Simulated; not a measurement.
Q: These are the eigenvalues of the occupied orbitals of an atom or ion with whole-number occupations (hartree). Method: scalar-relativistic Kohn-Sham, BLYP, spin-polarised, spherical densities, finite nucleus; Fermi nuclear charge, rms radius of each element as measured or else 0.836 A^(1/3) + 0.57 fm; computed with a radial shooting solver on a logarithmic mesh with Libxc functionals.

| orbital | eigenvalue |
|---|---|
| 1s down | -4991.080 |
| 1s up | -4991.080 |
| 2s up | -966.0548 |
| 2s down | -966.0544 |
| 2p up | -785.9987 |
| 2p down | -785.9983 |
| 3s up | -257.4854 |
| 3s down | -257.4693 |
| 3p up | -208.2187 |
| 3p down | -208.2016 |
| 3d up | -169.4845 |
| 3d down | -169.4711 |
| 4s up | -76.41266 |
| 4s down | -76.40270 |
| 4p up | -60.33315 |
| 4p down | -60.32473 |
| 4d up | -45.57819 |
| 4d down | -45.56860 |
| 4f up | -30.49742 |
| 4f down | -30.48201 |
| 5s up | -26.02357 |
| 5s down | -25.97275 |
| 5p up | -20.78321 |
| 5p down | -20.71982 |
| 5d up | -15.59163 |
| 5d down | -15.51958 |
| 6s up | -11.74923 |
| 6s down | -11.68264 |
| 5f up | -10.52949 |

Which element is it, and in what charge state? The configuration may be excited. Open shells, if any, are filled with parallel spins first.

A: Z = 98, californium, charge +16: Cf16+ in [Hg] 5f2. The list shows which subshells hold electrons but not how many an open one holds; the 1s level, -4991.1 hartree, gives Z - s = 99.9 by -(Z - s)^2/2, which with screening and relativity narrows Z to a few neighbours, and the depths of the outer levels then fix element, charge and occupations together.

Time and hardware: the calculation behind this took 0.29 s of wall time on one thread (processor not recorded).
